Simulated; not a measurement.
```yaml
crystal:
  periodic: [false, false, false]
  atoms:
    - {symbol: C, position_ang: [-2.015800, 0.129780, -0.734490]}
    - {symbol: Si, position_ang: [-0.309586, -0.688354, -0.685907]}
    - {symbol: Si, position_ang: [0.856547, -0.617430, 1.195284]}
    - {symbol: C, position_ang: [1.769554, 0.930667, 0.375681]}
    - {symbol: S, position_ang: [1.228635, 0.595420, -1.379272]}
    - {symbol: H, position_ang: [-2.857782, -0.518680, -0.314456]}
    - {symbol: H, position_ang: [-2.087541, 1.039377, -0.218027]}
    - {symbol: H, position_ang: [-2.353548, 0.354477, -1.782109]}
    - {symbol: H, position_ang: [-0.520570, -2.028933, -1.498572]}
    - {symbol: H, position_ang: [1.854550, -1.709815, 1.299649]}
    - {symbol: H, position_ang: [0.389407, -0.368548, 2.600332]}
    - {symbol: H, position_ang: [2.874572, 0.912861, 0.418002]}
    - {symbol: H, position_ang: [1.367842, 1.870048, 0.713915]}
basis:
  gaussian: {orbitals: STO-3G}
total_charge: -1
magnetization: {spin_polarized: true, initial_magnetization: 2}
hamiltonian: {xc: {name: B97M-V}}
```

```sh
$ dft run in.yaml --threads 4 --pin off --events-out ev --progress --plain --max-ram 10444MiB
```

Task: How does the program answer? (Best estimate.)

Result: the program gave: The program refused the input.
```
Error: a molecule whose nuclei and cores have a total charge of 64 cannot have a net charge of -1 together with 2 unpaired electrons
```
